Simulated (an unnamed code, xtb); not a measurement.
Relaxing a trial structure of C3H6AlFO

The starting geometry of this gas-phase singlet was built from a drawn formula by distance geometry and a force field; its bonds are those of `[CH3][Al]([CH]=O)[CH2]F`.

```xyz
12

C     1.4997    0.7805    0.3285
C    -0.8872   -0.8018    2.2143
C     2.4449   -1.0567    3.0756
Al    1.0106   -0.3639    1.8867
F     2.2152   -0.6251    4.3775
O    -1.1364   -1.5051    3.1723
H     2.6146    0.9272    0.2885
H     1.1248    0.3339   -0.5925
H     0.9925    1.7513    0.4079
H    -1.6695   -0.4495    1.5869
H     3.4282   -0.7073    2.7216
H     2.4041   -2.1095    3.0698
```

Question: Predict what becomes of its bonds when it is optimised with r2SCAN-D4/def2-SVP.

Answer: A new bond forms, giving a structure with F5 bridging C3 and Al4, given below by its coordinates. Distances that change by over a tenth: C3–F5 (1.39 → 1.56 Å). Contacts that close: Al4–F5 (2.78 → 1.94 Å).

The energy falls by 0.56 eV over 27 steps:

```tsv
step	E − E(last) (eV)
1	0.558
4	0.282
7	0.218
10	0.058
13	0.012
15	0.004
18	0.001
21	0.000
24	0.000
27	0.000
```

Final geometry (Å):

```xyz
12

C     1.5566    0.9201    0.3762
C    -0.7891   -0.9223    2.3516
C     2.3706   -1.3535    2.8274
Al    1.0672   -0.3449    1.7757
F     1.9592    0.0047    3.4673
O    -0.8304   -1.6593    3.3245
H     2.6153    1.2232    0.4409
H     1.4087    0.4835   -0.6278
H     0.9472    1.8397    0.4075
H    -1.7766   -0.6272    1.8726
H     3.4640   -1.2939    2.7519
H     2.0488   -2.0961    3.5691
```

From the same start GFN2-xTB reaches the same bonding as this run.

No frequencies were run, so the end isn't proven a minimum. Run with the unnamed code, 98 s on 2 threads of Arm Neoverse V1, on a shared host.
